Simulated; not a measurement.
Reactions of C2H7FOSSn, SMILES `C[O][Sn]([CH3])([F])[SH]`.

Computed with an electronic-structure code on PBE0-D4/def2-TZVP structures; ΔE is electronic, products minus reactants. CCSD(T)/CBS adds triple-zeta CCSD(T) − MP2 to the extrapolated MP2 energy (def2 sets, frozen cores). This one scheme is used for every species, atoms too. Functionals use def2-TZVPP. Open shells (•) are unrestricted, without spin–orbit coupling. Spin–orbit coupling would lower the free atoms: a little for C, F, O, S; strongly for Sn. def2 core potentials past Kr. For Sn outer-core shells are correlated without core-valence functions, so the limit isn't a true one: a few kJ/mol of doubt a bond, and 10 to 20 or more in all where bonds break to atoms. Each species was taken in one conformer, which may not be the lowest.

| reaction | PBE0-D4 (kJ/mol) | CCSD(T)/CBS(def2) (kJ/mol) |
| --- | --- | --- |
| `C[O][Sn]([CH3])([F])[SH]` → 2 C• + F• + 7 H• + O• + S• + Sn• | 4567 | 4617 |
| `C[O][Sn]([CH3])([F])[SH]` + CH₃SH → `C[O][Sn]([CH3])([F])[S]C` + H₂S | 6 | 2 |
| `C[O][Sn]([CH3])([F])[SH]` + HCl → `C[O][Sn]([CH3])([SH])[Cl]` + H–F | -38 | -37 |
| `C[O][Sn]([CH3])([F])[SH]` + H₂ → `C[O][SnH]([CH3])[SH]` + H–F | 46 | 52 |
| `C[O][Sn]([CH3])([F])[SH]` → `C[O]`• + `[CH3][Sn]([F])[SH]`• | 316 | 362 |
| `C[O][Sn]([CH3])([F])[SH]` → `C[O][Sn][F]` + CH₃SH | 67 | 74 |
| `C[O][Sn]([CH3])([F])[SH]` + H₂ → `[CH3][SnH]([F])[SH]` + CH₃OH | 6 | 19 |
| `C[O][Sn]([CH3])([F])[SH]` + H–F → `[CH3][Sn]([F])([F])[SH]` + CH₃OH | -33 | -26 |
| `C[O][Sn]([CH3])([F])[SH]` + `C[SiH](C)C` → `C[O][Sn]([CH3])([F])[Si](C)(C)C` + H₂S | 29 | 33 |
| `C[O][Sn]([CH3])([F])[SH]` → `COC` + `[F][Sn][SH]` | 61 | 80 |

Largest T1 diagnostic: 0.019, for `C[O]`•.

Wall times of runs on species here (2 to 24 atoms): PBE0-D4/def2-TZVPP single point (19 runs), 0.05 to 6 s each on 2 to 6 threads, plus one NVIDIA H100 GPU for 5 of the runs; PBE0-D4/def2-TZVP vibrational analysis (15 runs), 0.15 s to 4.2 min each on 2 to 4 threads, plus one NVIDIA H100 GPU for one of the runs. They ran on various AMD EPYC, Arm Neoverse and Intel Xeon processors (where recorded). Some hosts and some GPUs were shared, and the program was a development build.
